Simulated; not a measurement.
Results of a calculation; reference values are marked as such.
All-electron atom: Og in [Rn] 5f14 6d10 7s2 7p4 7d2 (a chosen configuration; the ground configuration is not known). Code: a radial shooting solver on a logarithmic mesh with Libxc functionals. Model: Dirac Kohn-Sham, AM05, spin-unpolarised, spherical densities, finite nucleus; open shells fill j = l - 1/2 first; Fermi nuclear charge, rms radius 6.14 fm (estimated from 0.836 A^(1/3) + 0.57 fm).

Normalised radial functions P(r) = r R(r) (large component), r in bohr:

```
   r/bohr * 6d5/2 (the largest magnitude, 0.96, reaches the edge; | marks zero)
 0.001004                             *
 0.001416                             *
 0.001997                             *
 0.002817                             *
 0.003973                             *
 0.005604                             *
 0.007905                             *
  0.01115                             *
  0.01573                             |*
  0.02219                             | *
   0.0313                             |   *
  0.04415                             |      *
  0.06227                             |       *
  0.08784                             |    *
   0.1239                           * |
   0.1748                   *         |
   0.2465                       *     |
   0.3478                             |         *
   0.4906                             |             *
   0.6865                         *   |
   0.9683    *                        |
    1.366  *                          |
    1.927              *              |
    2.718                        *    |
    3.834                            *|
    5.407                             *
    7.628                             *
    10.76                             *
    15.18                             *
    21.41                             *
```

6d5/2: eigenvalue -38.392 eV, 3 radial nodes at r = 0.113, 0.284, 0.649 bohr, <r> = 1.34 bohr, 90 % of the charge inside 1.94 bohr.

The run behind this took 0.26 s of wall time on one thread (processor not recorded).
